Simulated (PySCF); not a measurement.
C5H7ClFO2 (doublet state).
SMILES with atom numbers: `[OH:1][C:2](/[CH:3]=[CH:4]/[Cl:5])[CH2:6][O:7][CH2:8][F:9]` (hydrogens: H10 on O1; H11 on C3; H12 on C4; H13, H14 on C6; H15, H16 on C8)

Cartesian coordinates in Å at the GFN2-xTB level; atoms count from 1:
```
atom  x, y, z in Å
O1    -1.025   -1.297   -1.408
C2    -0.957   -0.465   -0.345
C3    -2.108   -0.176    0.357
C4    -2.195    0.661    1.442
Cl5   -3.686    0.926    2.229
C6     0.390    0.104    0.010
O7     1.364   -0.461   -0.866
C8     2.643   -0.043   -0.636
F9     2.795    1.286   -0.952
H10   -0.138   -1.377   -1.789
H11   -3.008   -0.659    0.005
H12   -1.364    1.199    1.863
H13    0.383    1.198   -0.096
H14    0.647   -0.137    1.053
H15    2.947   -0.139    0.420
H16    3.305   -0.610   -1.299
```

The hyperfine couplings belong to this conformer and change with its torsions.

Method: UKS B3LYP, pcH-1 on C Cl F H O, non-relativistic, mean-field spin-orbit, GIAO (PySCF 2.14.0). One conformer (not necessarily the lowest) at the GFN2-xTB geometry, without solvent, vibrations or thermal averaging. Couplings are sensitive to structure, and on GFN2-xTB geometries they can be far from those on DFT ones. No stability test was run, so a lower SCF solution isn't excluded.

Q: What is the g tensor, term by term?

A: 
```
                    Δg (ppm)     1     2     3
relativistic mass correction  -199  -199  -199
            gauge correction    -6    45    39
   orbital Zeeman/spin–orbit  -369  3986  4390
                       total  -573  3832  4230
```

So g = 2.00175, 2.00615, 2.00655 and g_iso = 2.00482; the tensor is close to axial: the two nearest values differ by 8 % of g3 − g1. Axes: g2 points within 9° of the C4–H12 bond and g3 points within 11° of the C2–C3 bond.

Q: At 34.169 GHz, how far is the centre of the isotropic spectrum from where a free electron (g = 2.002319) resonates?

A: B = hν/(g μB) with μB/h = 13.99624 MHz/mT gives 1219.23 mT for the free electron and 1217.72 mT at g_iso, 1.52 mT lower.

Q: Average each term over the three axes. Which is largest in size?

A: The orbital-Zeeman/spin–orbit term 2669, the mass correction -199 and the gauge correction 26 ppm, for a total of 2496 ppm. The orbital-Zeeman/spin–orbit term is the largest in size. The mass correction is the same along every axis, so the anisotropy comes from the other two: their spans along these axes are 51 (gauge) and 4759 ppm (orbital Zeeman/spin–orbit).

Q: In a frozen sample, at which fields do the three g values resonate at 9.5, 34, 94 and 263 GHz (hyperfine left aside), and which band first spreads them over more than twice a line width of 0.3 mT?

A: 
```csv
band,GHz,B(g3) mT,B(g2) mT,B(g1) mT,spread mT
X,9.5,338.27,338.34,339.08,0.81
Q,34.0,1210.65,1210.89,1213.55,2.90
W,94.0,3347.08,3347.75,3355.11,8.03
J,263.0,9364.71,9366.57,9387.18,22.47
```

The spread grows in proportion to the frequency. X band is the first where it exceeds 0.6 mT.

The largest Mulliken spin populations are on C4 (+0.57), C2 (+0.51), C3 (-0.21) and O1 (+0.10). The positive populations add up to 1.29 and the negative ones to -0.29, together 2S = 1. The angles at C4 add up to 360.0°, so it is planar; its axial dipolar tensor and the negative coupling of its proton fit spin in a p orbital normal to that plane.

The HOMO–LUMO gaps are 5.31 eV among the α and 5.28 eV among the β orbitals.

The PySCF run behind this (16 atoms in its input) took 2.2 min on one thread of Arm Neoverse V2, with a peak memory of 1.1 GiB. The host was shared with other jobs, which can slow a run.
